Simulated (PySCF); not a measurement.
Isomers of C6H5NO, one GFN2-xTB conformer each. Single-point energies are computed at PBE0/pcSseg-1 (PySCF, gas phase, no added dispersion term), electronic only.

Problem. Rank them by PBE0/pcSseg-1 energy, lowest first (kcal/mol).
A. `[CH:1]#[C:2][CH:3]=[C:4]=[CH:5][C:6]([NH2:7])=[O:8]` with C4–C5–C6–N7 -8°, C5–C6–N7–H -3° and -179°
B. `C#Cc1ocnc1C`

Solution. B (0.0), A (20.9).

As drawn, the lower has an aromatic ring, which the higher lacks; the higher has a C=O bond, cumulated double bonds and an N–H bond, which the lower lacks. GFN2-xTB itself gives, in the same order: 0.0, 43.8. Both levels put the same isomer lowest.

Problem. Which frontier levels, dipoles and rotational constants go with these structures?

Solution. 
| SMILES | HOMO (eV, PBE0/pcSseg-1) | LUMO (eV) | dipole (D) | A, B, C (MHz) |
| --- | --- | --- | --- | --- |
| C#Cc1ocnc1C | -6.75 | -1.00 | 0.98 | 3574, 1995, 1291 |
| C#CC=C=CC(N)=O | -7.32 | -1.34 | 3.76 | 6124, 925.5, 867.4 |

Problem. As an exercise, what shares would exp(−E/RT) give at 2000 K from these electronic energies alone (no entropy, no degeneracies)?

Solution. RT = 3.974 kcal/mol: C#Cc1ocnc1C 99.5 %, C#CC=C=CC(N)=O 0.5 %.

Run times: of two timed runs behind this (PBE0/pcSseg-1 NMR shielding; inputs of 13 atoms), the shorter took 24 s of wall time and the longer 36 s, on one thread of Arm Neoverse N1 or Arm Neoverse V1. The hosts were shared with other jobs.
